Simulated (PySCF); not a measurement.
# Magnetic susceptibility: SMILES C[C@@]1(C(F)(F)F)S[C@H]1C#N, C$_{5}$H$_{4}$F$_{3}$NS

Geometry (Å), atoms numbered from 1 in this order:
```xyz
14

C     0.3827   -0.4989    1.3022
C    -0.2382    0.2142    0.1271
C    -1.5826   -0.3664   -0.2743
F    -2.4657   -0.3299    0.7285
F    -1.4582   -1.6579   -0.6301
F    -2.1401    0.2597   -1.3152
S    -0.1248    2.0159    0.0515
C     0.6143    0.7214   -0.9973
C     2.0261    0.5584   -0.9237
N     3.1605    0.4344   -0.8581
H     0.5754   -1.5407    1.0455
H     1.3229   -0.0236    1.5717
H    -0.2890   -0.4668    2.1584
H     0.2160    0.6797   -2.0084
```

Level of theory: GIAO PBE/pcSseg-1 magnetisability, rotational g tensor and spin-rotation constants, non-relativistic, gas phase in PySCF 2.14.0. Geometry: GFN2-xTB.

Q: How diamagnetic is it, and how anisotropic?

A: Isotropic -1517 × 10⁻³⁰ J/T², or -91.3 × 10⁻⁶ cm³/mol; principal values -1706, -1442, -1402 × 10⁻³⁰ J/T², anisotropy 286 × 10⁻³⁰ J/T² (root of half the summed squared differences of the principal values). The susceptibility is in cgs units.

Q: Split it along the inertial axes a, b, c into diamagnetic and paramagnetic parts about the centre of mass, with the quadrupole moment.

A: 
```
axis  χ (10⁻⁶ cm³/mol)  diamagnetic (10⁻⁶ cm³/mol)  paramagnetic (10⁻⁶ cm³/mol)  summed x² of all electrons (Å²)  quadrupole Θ (D Å)
   a             -95.9                      -701.9                        606.1                            256.8              -16.98
   b             -88.0                     -1388.5                       1300.5                             94.9               +4.35
   c             -90.2                     -1492.0                       1401.8                             70.5              +12.63
```
Anisotropies 2χaa − χbb − χcc = -13.5 and 2χbb − χaa − χcc = +10.1 × 10⁻⁶ cm³/mol. Θ is traceless in Buckingham's convention.

Q: And the rotational g tensor?

A: 
```csv
axis,rotational constant (GHz),g,nuclear part,electronic part
a,1.9073,-0.0122,0.5308,-0.5430
b,0.8529,-0.0137,0.5074,-0.5211
c,0.7785,-0.0134,0.4993,-0.5127
```
Asymmetric top; isotopes 12C, 19F, 1H, 14N, 32S; no vibrational averaging.

The PySCF run behind this (14 atoms in its input) took 49 s of wall time on one thread of Arm Neoverse V2, with a peak memory of 0.71 GiB. The host was shared with other jobs, which can slow a run.
